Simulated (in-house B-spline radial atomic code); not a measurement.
Results of a calculation; reference values are marked as such.
# Extrapolating the RPA correlation energy in partial waves: neutral moscovium

All-electron RPA on PBE orbitals from an all-electron radial atomic-structure program (B-spline basis), scalar-relativistic (spin-free one-electron X2C), finite nucleus, configuration [Rn] 5f14 6d10 7s2 7p3, highest spin. Without the two-electron picture change, the correlation of inner shells comes somewhat too large for so heavy an element. Spin-orbit coupling, left out, splits p levels strongly here. With empty states up to angular momentum L the sums are:

```
L  E_c(L) (hartree)
5         -9.372208
6        -10.119816
7        -10.529155
```

For large l each further wave adds A/(l + 1/2)⁴, because the basis must build the cusp where two electrons meet.

Question: Estimate the limit from L = 6 and L = 7.

Answer: Wave 7 adds -0.409339, against a sum of (l + 1/2)⁻⁴ of 3.16049e-04, so A = -1295.2. The sum over l > 7 is ζ(4, 8.5) = 6.4602e-04, close to 1/(3 × 8³) = 6.5104e-04. The tail is -0.836713 and the limit -11.36587 hartree.

Question: How good is the estimate?

Answer: A run to L = 11 sums to -11.05177 and extrapolates to -11.24022 hartree, 21.64 millihartree from the run before, so it has not settled and is itself too deep. The estimate differs from that by -125.65 millihartree, while the bare sum at L = 7 misses 711.1 millihartree (6.3 %).

Run times: 7 timed runs behind this needed 12 to 22 s of wall time each (median 17 s), on one thread of Intel Xeon Platinum 8375C (Ice Lake). The hosts were shared with other jobs.
